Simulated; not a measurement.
Reaction (formal exchange of groups at a Ga–B bond): `FC[B](Cl)[GaH2]` + `C[SiH2]N` → `C[SiH](N)[GaH2]` + `FCBCl`

Gas-phase electronic energies from the program, PBE0-D4/def2-TZVP geometries. CCSD(T)/CBS is the MP2 limit (def2-TZVPP, def2-QZVPP) plus CCSD(T) − MP2 in def2-TZVPP, frozen cores. Functionals use def2-TZVPP. For Ga outer-core shells are correlated without core-valence functions, which leaves a few kJ/mol of doubt a bond. Scalar relativity is left out up to krypton. Each species was taken in one conformer, which may not be the lowest.

```tsv
level	ΔE (kcal/mol)
CAM-B3LYP-D4	-2.6
CCSD/CBS(def2)	-2.2
```

Question: What does CCSD(T)/CBS give? (An estimate is asked.)

Answer: the program gave: -2.2 kcal/mol. The listed levels differ from it by -0.4, 0.0 kcal/mol.

Largest T1 diagnostic among the species: 0.013.

Leaving LDA and LC-ωPBE aside and taking each functional with its dispersion term where it has one, the values, not all of them listed here, spread over 1.2 kcal/mol, from HSE06-D4 to ωB97M-V.

CCSD(T)/CBS has its own doubt, a few kJ/mol and more with outer-core shells, so smaller differences from it don't rank the levels.

Wall-clock times of runs on species here (7 to 12 atoms): LC-wPBE/def2-TZVPP single point (3 runs), 2.1 to 5.5 s each; CCSD(T)/def2-TZVPP single point (4 runs), 40 s to 3.9 min each. They ran on 2 to 4 threads of Arm Neoverse V1 or Intel Xeon at 2.5 GHz (where recorded). Some hosts were shared, so the times are rough. The program was a development build.
